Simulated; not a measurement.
Z-matrix (Å, degrees):
```
Si
O 1 1.5435
H 1 1.5006 2 117.95
H 1 1.5006 3 105.13 2 133.88
Cl 1 2.1784 3 98.74 4 101.58
```
Charge 0, spin multiplicity 2.

These are frozen-core CCSD(T)/def2-TZVPD // CAM-B3LYP-D3(BJ)/def2-TZVPD values and carry that method's errors. The geometry is that of the parent before the electron was removed.

```
Property                       Result
----------------------  -------------
HF energy               -824.53829 Ha
MP2 correlation energy    -0.48507 Ha
```

Problem. Estimate the CCSD correlation energy, the (T) correction, the total energy and the T1 diagnostic.

Solution. 
- CCSD correlation energy = -0.53181 Ha
- (T) correction = -0.02002 Ha
- CCSD(T) total energy = -825.09012 Ha
- T1 diagnostic = 0.027
